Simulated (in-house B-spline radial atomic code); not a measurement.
Checks on a self-consistent run for the plutonium ion Pu⁷⁺, [Xe] 4f14 5d10 5f3 6s2 6p3 8d1. Computed with a radial B-spline atomic code at the basis-set limit: Dirac-Hartree-Fock, average of configuration, Fermi nucleus of rms radius 5.8948 fm.

```
orbital       q       ε (Eh)     <1/r>         <r²>  small-component weight
  1s1/2       2  -4512.61043    127.25  0.000246464                 0.13384
  2s1/2       2   -859.97308   32.3379   0.00361513                  0.0317
  2p1/2       2   -829.07762   32.2689   0.00248429                0.031835
  2p3/2       4   -672.31324   23.3522   0.00364367                0.026694
  3s1/2       2   -224.68273   11.7513    0.0233612                0.010935
  3p1/2       2   -210.63199   11.6493    0.0209785                0.010884
  3p3/2       4   -173.94573   9.29855    0.0270378               0.0093891
  3d3/2       4   -151.91215   9.18154     0.020291               0.0092441
  3d5/2       6   -144.61337   8.71649    0.0218988                0.008871
  4s1/2       2    -62.54241    5.0282     0.107772               0.0039782
  4p1/2       2    -56.11945   4.91705     0.107354               0.0038779
  4p3/2       4    -46.32726   4.13577     0.133327               0.0033429
  4d3/2       4    -36.09969   3.95181     0.132099               0.0031204
  4d5/2       6    -34.29885   3.78927      0.14036               0.0029829
  5s1/2       2    -17.49704   2.22426     0.460662               0.0012724
  5p1/2       2    -14.86012    2.1134     0.498843               0.0011789
  5p3/2       4    -12.47736    1.8322     0.614253              0.00099883
  4f5/2       6    -20.80863     3.518     0.132615               0.0026192
  4f7/2       8    -20.33710   3.45716     0.136612               0.0025626
  5d3/2       4     -8.46858   1.62632     0.752867              0.00081747
  5d5/2       6     -8.10132   1.56508     0.800625              0.00077294
  5f5/2  1.2857     -3.95163   1.16974      1.38827              0.00045866
  5f7/2  1.7143     -3.90593   1.15067      1.42731              0.00044617
  6s1/2       2     -5.53351    1.0081      1.96931              0.00036691
  6p1/2       1     -4.68646  0.931843      2.27547              0.00032337
  6p3/2       2     -4.15639  0.825291      2.76219              0.00027109
  8d3/2     0.4     -1.04046   0.24437      33.5665              4.4465e-05
  8d5/2     0.6     -1.02758   0.24091      34.4582              4.3604e-05
```

Electron-electron repulsion V_ee = 10213.5395 hartree.

Q: What total energy follows from the eigenvalues?

A: The eigenvalues count the repulsion twice, so E = Σqε - V_ee = -19428.671 - 10213.540 = -29642.211 hartree; the run printed -29642.211.

Q: Does the Dirac virial theorem hold?

A: For a point nucleus E = -2c²Σq·w, with w the small-component weight. Here Σq·w = 0.7884 and c = 137.0360, so the ratio E/(-2c²Σq·w) is 1.001075; the finite nucleus accounts for the departure from 1.

Q: What diamagnetic shielding (Lamb formula) and susceptibility (Langevin formula) do the radii give?

A: σ = (α²/3)Σq<1/r> = 814.101/(3·137.036²) = 14451 ppm, and χ = -0.79199×10⁻⁶·Σq<r²> = -53×10⁻⁶ cm³/mol with Σq<r²> = 66.922 bohr². Both are non-relativistic formulas without the paramagnetism of open shells; for so heavy an element the full relativistic shielding is larger by tens of per cent and can be twice as large.

Cost: the calculation behind this took 1.6 s of wall time on one thread (processor not recorded).
